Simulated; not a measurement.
`O=CBO[SiH3]` + HCl → `[SiH3]OBCl` + `C=O` at 600 K and 1 bar (ligand exchange at a B–C bond).

Program: an electronic-structure code. Geometries: PBE0-D4/def2-TZVP. ΔE: electronic, gas phase. CBS: MP2 limit from def2 TZ/QZ plus the TZ coupled-cluster correction, frozen cores. This one scheme is used for every species. Each species was taken in one conformer, which may not be the lowest.

```
      species  CCSD(T)/CBS energy (Eh)  H − E (kJ/mol)  S (J/(mol·K))
`O=CBO[SiH3]`               -505.32779           221.6          419.7
          HCl               -460.38127            35.4          207.2
 `[SiH3]OBCl`               -851.35221           166.6          398.1
        `C=O`               -114.39408            92.5          246.7
```

H − E and S are ideal-gas, rigid-rotor, harmonic terms from PBE0-D4/def2-TZVP, for one conformer and one mirror image of each species. 1 Eh = 2625.50 kJ/mol, R = 8.31446 J/(mol·K).

Question: By hand: ΔE, ΔH, ΔS and ΔG.

Answer: ΔE = (-851.35221) + (-114.39408) − (-505.32779) − (-460.38127) = -0.03723 Eh = -97.7 kJ/mol. Δ(H − E) = 166.6 + 92.5 − 221.6 − 35.4 = 2.1, so ΔH = -95.6 kJ/mol. ΔS = 398.1 + 246.7 − 419.7 − 207.2 = 17.9 J/(mol·K). ΔG = -95.6 − 600 × (17.9)/1000 = -106.3 kJ/mol.

Question: By hand: the equilibrium constant, and the temperature at which ΔG would vanish if ΔH and ΔS stayed fixed.

Answer: log₁₀ K = −ΔG/(RT ln 10) = 9.3. ΔH and −TΔS have one sign here, so there is no such temperature.

ΔH outweighs TΔS. A doubt of 5 kJ/mol in ΔE shifts log₁₀ K by 0.4 here. Other conformers and mirror images would add mixing entropy, several J/(mol·K) or more a flexible species. These are equilibria of isolated gas molecules and say nothing of rates. Largest T1 diagnostic: 0.015 (customary marks: 0.02 for closed shells, 0.045 for open ones).

Wall-clock times of runs on species here (2 to 10 atoms): PBE0-D4/def2-TZVP relaxation (4 runs), 0.65 to 48 s each; PBE0-D4/def2-TZVP vibrational analysis (4 runs), 1.5 s to 3.2 min each. They ran on 2 to 4 threads (processor not recorded). The program was a development build.
